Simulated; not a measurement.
Kinetic energies: the exact non-interacting value of the Kohn-Sham orbitals and orbital-free approximations, as 100 (|E| - |E exact|)/|E exact|, negative where the magnitude is too small. Species: Sc3+ [Ar]; Zn [Ar] 3d10 4s2; Al3+ [Ne]; At2+ [Hg] 6p3; He [He]. All-electron calculation, non-relativistic Kohn-Sham, LDA (Slater exchange, Perdew-Wang correlation), spin-polarised, spherical densities, point nucleus. Program: a radial shooting solver on a logarithmic mesh with Libxc functionals. Every spin shell is full or empty, so the densities are truly spherical. Functionals are evaluated on that one density, not self-consistently.

\begin{tabular}{lrrrrr}
functional & Sc3+ & Zn & Al3+ & At2+ & He \\ \hline
exact (hartree) & 755.930 & 1774.69 & 238.755 & 21254.0 & 2.76739 \\
Thomas-Fermi & -6.91 & -6.36 & -7.70 & -4.51 & -11.27 \\
von Weizsacker & -44.09 & -50.73 & -34.85 & -65.34 & 0.00 \\
TF + vW & +49.01 & +42.91 & +57.45 & +30.15 & +88.73 \\
TF + vW/9 & -0.69 & -0.89 & -0.46 & -0.66 & -0.16 \\
TF + vW/5 & +4.28 & +3.49 & +5.33 & +2.42 & +8.73 \\
LC94 & +0.04 & -0.12 & +0.16 & +0.03 & -0.47 \\
APBEK & +0.15 & -0.03 & +0.29 & +0.06 & -0.53 \\
Perdew 92 & -0.68 & -0.87 & -0.45 & -0.66 & -0.14 \\
Pearson & -1.41 & -1.30 & -1.81 & -0.81 & -4.93 \\
LKT & +27.44 & +23.27 & +33.59 & +15.55 & +58.81 \\
PG1 & +22.01 & +18.42 & +27.47 & +12.11 & +51.12 \\
DePristo-Kress & -0.01 & -0.21 & +0.10 & -0.19 & -0.37 \\
Ernzerhof & -0.17 & -0.50 & +0.37 & -0.46 & +3.08 \\
\end{tabular}

Run times: 5 timed runs behind this needed 0.06 to 0.28 s of wall time each (median 0.11 s), on one thread (processor not recorded).
